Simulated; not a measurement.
Hs5+, 103 electrons, occupied as [Rn] 5f14 6d3. All-electron calculation, non-relativistic Kohn-Sham, LB94 model potential, spin-polarised, spherical densities, point nucleus; open shells are filled with parallel spins first (spin-orbit coupling, left out, can overturn this in heavy ions); relativity is left out, which matters for an element this heavy. Program: a radial shooting solver on a logarithmic mesh with Libxc functionals.

Radial electron density D(r) = 4 pi r^2 rho(r):

r (bohr),D(r) (e/bohr),spin D(r)
0.001588,20.57,-0.0000213
0.001864,26.70,-0.0000276
0.00217,33.87,-0.0000351
0.002526,42.52,-0.0000441
0.002965,53.29,-0.0000555
0.003451,65.06,-0.0000680
0.004018,78.10,-0.0000820
0.004715,92.69,-0.0000981
0.005489,106.6,-0.000114
0.00639,119.5,-0.000128
0.007439,130.3,-0.000137
0.00873,138.1,-0.000134
0.01016,141.3,-0.000100
0.01183,140.5,0.00000112
0.01388,136.8,0.000274
0.01616,133.2,0.000875
0.01882,133.2,0.00216
0.02208,140.5,0.00496
0.02571,155.3,0.0101
0.02993,175.4,0.0193
0.03484,194.8,0.0345
0.04088,206.4,0.0589
0.04759,204.8,0.0897
0.05541,194.0,0.124
0.06502,183.5,0.152
0.0757,184.8,0.155
0.08812,197.5,0.125
0.1034,209.1,0.0634
0.1204,202.6,0.0137
0.1402,178.7,0.0251
0.1632,155.9,0.121
0.1915,152.8,0.255
0.2229,163.0,0.295
0.2595,159.5,0.183
0.3045,126.6,0.0195
0.3545,86.15,0.0439
0.4127,64.38,0.319
0.4843,65.55,0.628
0.5638,69.87,0.607
0.6564,62.48,0.268
0.7641,46.36,0.000854
0.8967,30.83,0.256
1.044,21.90,1.03
1.215,16.60,1.91
1.426,11.90,2.43
1.66,7.608,2.31
1.933,4.103,1.72
2.268,1.748,0.973
2.64,0.6294,0.433
3.074,0.1795,0.144
3.579,0.03884,0.0346
4.199,0.005393,0.00512
4.889,0.0005439,0.000532

D(r) has 5 maxima, at r = 0.0106, 0.0432, 0.107, 0.236, 0.559 bohr, and minima at 0.0175, 0.0693, 0.180, 0.436 bohr, inside which lie 1.88, 11.41, 31.70, 61.97 electrons.

The run behind this took 0.21 s (wall time) on one thread (processor not recorded).
